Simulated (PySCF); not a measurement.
An EPR property job and its printed output. Input:

```
{"job": {"kind": "epr", "basis": "pcH-1"}, "charge": 0, "multiplicity": 2}
O      2.240548     1.264725     1.219908
C      2.438440     0.978796     0.088460
C      1.842177    -0.021762    -0.852526
C      0.998787    -1.023967    -0.139506
F      1.643747    -2.166697     0.203135
C     -0.260861    -0.859911     0.267805
O     -0.945292     0.253805    -0.032590
Si    -2.485893     0.696803     0.289632
H      1.235728     0.555534    -1.554122
H      2.648873    -0.513087    -1.399311
H     -0.762833    -1.635569     0.830360
H     -3.412129    -0.215896    -0.384594
H     -2.745055     0.658132     1.728110
H     -2.436917     2.028621    -0.286930
```

Theory: UKS B3LYP, pcH-1 on C F H O Si, non-relativistic, mean-field spin-orbit, GIAO (PySCF 2.14.0). Isolated species at its GFN2-xTB geometry (one conformer only). A GFN2-xTB geometry isn't a minimum of the functional, and hyperfine couplings can be far from their values at a DFT geometry.

Output of the driver script. The program numbers atoms from 0.

```
UKS, coarse grid
  cycle   1  E = -695.58706760  |g| = 7.53e-01
  cycle   2  E = -694.79123834  |g| = 1.63e+00
  cycle   3  E = -695.76031401  |g| = 2.38e-01
  cycle   4  E = -695.77903910  |g| = 1.01e-01
  cycle   5  E = -695.78214995  |g| = 2.50e-02
  cycle   6  E = -695.78236771  |g| = 1.02e-02
  cycle   7  E = -695.78240211  |g| = 3.83e-03
  cycle   8  E = -695.78240945  |g| = 9.41e-04
UKS, final grid
  cycle   1  E = -695.78243459  |g| = 1.47e-03
  cycle   2  E = -695.78243213  |g| = 2.83e-03
  cycle   3  E = -695.78243554  |g| = 3.07e-04
  cycle   4  E = -695.78243558  |g| = 7.55e-05
  cycle   5  E = -695.78243558  |g| = 4.90e-05
  cycle   6  E = -695.78243558  |g| = 2.17e-05
E = -695.78243558 Eh   <S^2> = 0.7531 (exact 0.7500)
g shifts (ppm)      1          2          3
  rmc          -225       -225       -225
  gc             39         19       -137
  oz_so       -7187       -108       2539
  total       -7373       -314       2177
hyperfine (MHz)  atom isotope    a_iso     a_fc   dipolar eigenvalues
    0   17O     -40.93     -41.28   -103.79     47.90     55.89
    1   13C     352.49     352.92    -51.39    -48.32     99.71
    2   13C     152.74     152.78    -12.87    -12.05     24.92
    3   13C      31.87      31.87     -7.71     -1.39      9.10
    4   19F       4.64       4.64    -18.29     -1.20     19.49
    5   13C       7.43       7.43     -5.15     -3.94      9.09
    6   17O      -1.14      -1.14     -3.12      1.26      1.86
    7  29Si       0.11       0.11     -0.16     -0.02      0.18
    8    1H     -10.11     -10.10     -8.61     -5.49     14.10
    9    1H      -0.94      -0.92     -8.95     -5.85     14.80
   10    1H      -2.44      -2.44     -2.97     -0.62      3.59
   11    1H       0.50       0.50     -0.44     -0.41      0.85
   12    1H       0.25       0.25     -0.55     -0.48      1.02
   13    1H      -0.19      -0.19     -0.63     -0.51      1.14
```

|g| in the SCF lines is the orbital gradient. In the g block, columns 1 to 3 are the principal axes in rising order; rmc is the relativistic mass correction, gc the gauge correction and oz_so the orbital-Zeeman/spin–orbit term. a_fc is the Fermi-contact part of a_iso, the rest being spin–orbit.

Question: What does the output say about convergence, stability and spin contamination?

Answer: The SCF converged after 14 cycles in all, 8 of them on the coarse grid; no stability test was run. The unrestricted determinant has ⟨S²⟩ = 0.7531 (exact 0.7500), so spin contamination is small.

Question: What are the principal g values and g_iso?

Answer: Adding the total shifts to 2.002319 gives 1.99495, 2.00201, 2.00450; their mean shift is -1837 ppm, so g_iso = 2.00048.

Question: Which couplings shape the isotropic spectrum at natural abundance (0.05 mT or more)? Keep the log's numbering.

Answer: atoms 8, 9 (1H, I = 1/2): mean -5.5 MHz = 0.20 mT in magnitude, a 1:2:1 triplet; atom 4 (19F, I = 1/2): 4.6 MHz = 0.17 mT in magnitude, a 1:1 doublet; atom 10 (1H, I = 1/2): -2.4 MHz = 0.09 mT in magnitude, a 1:1 doublet. Together 12 lines to first order. Means are taken over nuclei equivalent by connectivity, which assumes that they swap fast. The 1H value of -5.5 MHz is a mean of couplings from -10.1 to -0.9 MHz in this one geometry, not an average over conformers.

Question: How large is the spin–orbit part of a_iso for atom 0 (17O)?

Answer: a_iso − a_fc = -40.93 − (-41.28) = +0.35 MHz.

The species is `O=[C]C/C(F)=C\O[SiH3]` [radical]. The run used 270 basis functions and 12 iterations of the response equations.

The values belong to the conformer `[O:1]=[C:2][CH2:3]/[C:4]([F:5])=[CH:6]\[O:7][SiH3:8]`: O1–C2–C3–C4 -13°, C2–C3–C4–F5 -94°, C4–C6–O7–Si8 178°.
Labels such as C1 count atoms from 1, the log's own numbers from 0.

Cost: the PySCF run behind this (14 atoms in its input) took 68 s (wall time) on one thread of Arm Neoverse V2, with a peak memory of 1 GiB. The host was shared, so the time is rough.
